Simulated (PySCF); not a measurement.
Here is a job for PySCF.
```python
from pyscf import gto, scf, dft

mol = gto.M(
    atom='''
F    -0.76099651    1.34582440    0.03858744
C    -0.00000000    0.00000000    0.00000000
F    -0.62832655   -1.06492312   -0.04390022
F     1.23712376   -0.01173641    0.01303027
''',
    basis='6-31g*',
    charge=1,
    verbose=4,
)

mf = dft.RKS(mol)
mf.xc = 'pbe'
mf.kernel()
mo_i, mo_e, stable_i, stable_e = mf.stability(internal=True, external=True, return_status=True, nroots=6, tol=1e-6)
print('internally stable:', stable_i, ' externally stable:', stable_e)
if not stable_e:
    umf = mf.to_uhf() if not hasattr(mf, 'xc') else mf.to_uks()
    umf.scf_summary = {}
    umf.kernel(umf.make_rdm1(mo_e, umf.mo_occ))
mf.analyze()
```

Question: What is the computed total energy (PySCF with PBE/6-31G*)?

Answer: -9166.5433 eV

Question: What nuclear repulsion energy does PBE/6-31G* give?

Answer: 120.1566 Eh

Question: Estimate the HOMO energy that PBE/6-31G* returns for this input.

Answer: -17.85 eV

Question: Predict the number of basis functions from PBE/6-31G*.

Answer: 56

Question: Roughly what does it cost on one core?

Answer: roughly 30 core-seconds.
